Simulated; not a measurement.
Correlation energies of C3H6BCl (`C=CB(C)Cl`) by basis set

```
atom   x (Å)   y (Å)   z (Å)
  C1   0.213  -1.843   1.038
  C2   0.275  -0.534   0.787
  B3  -0.244   0.137  -0.507
  C4  -0.140   1.667  -0.775
 Cl5  -0.947  -0.881  -1.774
  H6  -0.220  -2.530   0.317
  H7   0.584  -2.275   1.962
  H8   0.716   0.108   1.548
  H9  -0.043   2.254   0.141
 H10   0.773   1.842  -1.362
 H11  -0.966   2.055  -1.375
```

Total charge 0; spin multiplicity 1. The geometry is a stationary point of PBE0-D4/def2-TZVP. It is one conformer, not always the lowest. Frozen core, restricted reference. CBS rows extrapolate triple and quadruple zeta; past MP2 they add the triple-zeta difference.

| basis | HF (Eh) | MP2 corr. | CCSD corr. | (T) | CCSD(T) total |
| --- | --- | --- | --- | --- | --- |
| def2-SVP | ? | -0.62161 | -0.67836 | -0.02178 | ? |
| def2-TZVPP | -601.38486 | ? | -0.83572 | -0.03696 | ? |
| def2-QZVPP | -601.40376 | -0.84108 | – | – | – |
| CBS(def2) | -601.40636 | ? | ? | as TZ | ? |

Question: Fill in the withheld values. (Best estimate.)

Answer: the program gave: def2-SVP HF (Eh): -601.07461; def2-SVP CCSD(T) total: -601.77475; def2-TZVPP MP2 corr.: -0.78380; def2-TZVPP CCSD(T) total: -602.25754; CBS(def2) MP2 corr.: -0.88350; CBS(def2) CCSD corr.: -0.93542; CBS(def2) CCSD(T) total: -602.37874.

Wall-clock times of runs on this molecule (11 atoms): PBE0-D4/def2-SVP single point, 0.85 s; PBE0-D4/def2-TZVPP single point, 2.3 s; PBE0-D4/def2-QZVPP single point, 8 s; MP2/def2-QZVPP single point, 28 s; CCSD(T)/def2-TZVPP single point, 1.8 min; PBE0-D4/def2-TZVP vibrational analysis, 2 min. They ran on 4 threads of Arm Neoverse V2. The hosts were shared with other jobs. The program was a development build.
